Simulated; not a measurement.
dilithium (Li₂), singlet, at a GFN2-xTB geometry (such geometries of metal compounds can be far from the true shape).

Input for the program:
Input:
```yaml
crystal:
  periodic: [false, false, false]
  atoms:
    - {symbol: Li, position_ang: [-0.00000000, -0.00000000, -1.14955939]}
    - {symbol: Li, position_ang: [0.00000000, 0.00000000, 1.14955939]}
basis:
  gaussian:
    orbitals: 6-311G__.json
hamiltonian:
  xc: hf
```
The basis file holds 6-311G** in the JSON format of the Basis Set Exchange.

### Question
Estimate the total energy that HF/6-311G** returns for this input.

### Answer
-14.8615 Eh

### Question
Give the number of basis functions at the level HF/6-311G**.

### Answer
36
